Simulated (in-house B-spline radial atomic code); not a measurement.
**Am: [Rn] 5f7 7s2**

Level of theory: Dirac-Kohn-Sham RPBE, spherical fractional occupations, Fermi nucleus of rms radius 5.9048 fm; calculated with a B-spline radial code for spherical atoms.

Z_r = [3n² - l(l+1)]/(2<r>); Z_e = n√(-2ε); the last column is Slater's effective charge. Values are occupation-weighted means over j. An effective charge above Z reflects the relativistic contraction of the inner shells.

| shell | electrons | ε (eV) | <r> (bohr) | Z_r | Z_e | Slater |
| --- | --- | --- | --- | --- | --- | --- |
| 1s | 2 | -125080 | 0.01302 | 115.22 | 95.88 | 94.70 |
| 2s | 2 | -23649 | 0.05379 | 111.54 | 83.38 | 90.85 |
| 2p | 6 | -19861 | 0.05043 | 99.15 | 76.41 | 90.85 |
| 3s | 2 | -6030.6 | 0.1402 | 96.27 | 63.16 | 83.75 |
| 3p | 6 | -4967.2 | 0.1441 | 86.72 | 57.32 | 83.75 |
| 3d | 10 | -3909.1 | 0.1329 | 79.02 | 50.85 | 73.85 |
| 4s | 2 | -1564.2 | 0.3039 | 78.98 | 42.89 | 67.25 |
| 4p | 6 | -1211.3 | 0.3263 | 70.49 | 37.74 | 67.25 |
| 4d | 10 | -820.06 | 0.3407 | 61.64 | 31.05 | 55.85 |
| 4f | 14 | -438.36 | 0.3344 | 53.83 | 22.70 | 44.45 |
| 5s | 2 | -350.62 | 0.6272 | 59.79 | 25.38 | 37.35 |
| 5p | 6 | -238.16 | 0.7027 | 51.95 | 20.92 | 37.35 |
| 5d | 10 | -110.64 | 0.8259 | 41.77 | 14.26 | 23.85 |
| 6s | 2 | -50.405 | 1.39 | 38.84 | 11.55 | 11.30 |
| 6p | 6 | -23.902 | 1.734 | 30.56 | 7.95 | 11.30 |
| 7s | 2 | -3.8078 | 4.116 | 17.86 | 3.70 | 2.85 |
| 5f | 7 | -2.4338 | 1.375 | 22.91 | 2.11 | 14.90 |

The least bound orbital is 5f7/2 at -1.94 eV, while the most diffuse is 7s1/2 (<r> = 4.116 bohr against 1.404 bohr): energy order and size order differ.

Spin-orbit splittings of the orbital energies (j = l + 1/2 above j = l - 1/2 when positive): 2p 4494 eV, 3p 1044 eV, 3d 208 eV, 4p 276.6 eV, 4d 50.35 eV, 4f 13.48 eV, 5p 67.92 eV, 5d 10.12 eV, 6p 10.57 eV, 5f 1.153 eV.

For the 1s electron the small component carries 13.7 % of the norm, the zero-frequency Breit interaction raises the level by 572.4 eV, self-energy by 399.9 eV, and vacuum polarisation lowers it by 104.6 eV.

Timing: the run behind this took 3.6 s of wall time on one thread (processor not recorded).
